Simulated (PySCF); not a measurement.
[Ra(NC)3]− at several levels of theory

Computed with PySCF 2.14.0 (density fitting, no spin-orbit coupling) at the geometry relaxed with PBE0:

```xyz
7
[Ra(NC)3]− (singlet)
Ra    0.0000    0.0000    0.0000
N     2.6884    0.0000    0.0000
C     3.8675    0.0000    0.0000
N    -1.3442    2.3283    0.0000
C    -1.9337    3.3493    0.0000
N    -1.3442   -2.3283    0.0000
C    -1.9337   -3.3493    0.0000
```

```
level                                           basis    state  HOMO (eV)  gap (eV)  charge on Ra1 (e)  dipole about the centre of mass (D)  largest force component (eV/Å)
 PBE0    Ra CRENBL with ECP78, N def2-SVP, C def2-SVP  singlet      -4.01      5.54               1.05                                 0.00                            0.00
TPSSh                                        the same  singlet      -3.24      4.59               1.03                                 0.00                            0.59
 PBE0  Ra CRENBL with ECP78, N def2-TZVP, C def2-TZVP  singlet      -4.22      5.74               1.42                                 0.00                            0.97
```

Charges are Mulliken's, which hang on the basis. The relaxation used the grid (50, 194), these runs (75, 302) or, all-electron (x2c bases, spin-free X2C Hamiltonian), (99, 590).

What does B3LYP with Ra CRENBL with ECP78, N def2-SVP, C def2-SVP give here?

state singlet, HOMO (eV) -3.76, gap (eV) 5.06, charge on Ra1 (e) 0.97, dipole about the centre of mass (D) 0.00, largest force component (eV/Å) 0.15. Time: 5.5 s on 2 threads of Arm Neoverse V1, on a shared host, from an already converged density.
